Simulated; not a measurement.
Calculated with an electronic-structure code (gas phase, PBE0-D4/def2-TZVP geometries, no zero-point term in ΔE). CCSD(T)/CBS is the MP2 limit (def2-TZVPP, def2-QZVPP) plus CCSD(T) − MP2 in def2-TZVPP, frozen cores. Functionals use def2-TZVPP. Scalar relativity is left out up to krypton. One conformer a species, not always the lowest.

Consider the ligand exchange at the Si–C bond: `N=C([SiH3])CN` + `C[N](C)[Zn][OH]` → `C[N](C)[Zn][O][SiH3]` + `N=CCN`.

**Question.** Is it downhill or uphill in electronic energy at CCSD(T)/CBS, and by how much? (Estimate.)

**Answer.** The program gave: Downhill: ΔE = -123.4 kJ/mol.

**Question.** What do these levels give: BLYP-D4, PBE0-D4, ωB97X-V, PBE, r2SCANh, CCSD/CBS(def2)? (Estimate.)

**Answer.** The program gave: BLYP-D4 -113.2, PBE0-D4 -115.3, ωB97X-V -124.2, PBE -106.2, r2SCANh -125.0, CCSD/CBS(def2) -128.9 kJ/mol.

Largest T1 diagnostic among the species: 0.016.

From BLYP to BHLYP (50 % exact exchange), in def2-TZVPP and without D4, ΔE moves by −21.3 kJ/mol. At CCSD(T), def2-SVP lies −14.2 kJ/mol from the extrapolated value and def2-TZVPP −2.3 kJ/mol. In def2-TZVPP, CCSD(T) changes the Hartree–Fock value by +33.9 kJ/mol (the triples alone add +5.5 kJ/mol) and MP2 by +33.2 kJ/mol.

Wall times of runs on species here: PBE0-D4/def2-TZVP vibrational analysis (4 runs), 2 to 3.8 min each. They ran on 2 to 4 threads of various AMD EPYC, Arm Neoverse and Intel Xeon processors, plus one NVIDIA H100 GPU for one of the runs. Shared hosts and GPUs; development build.
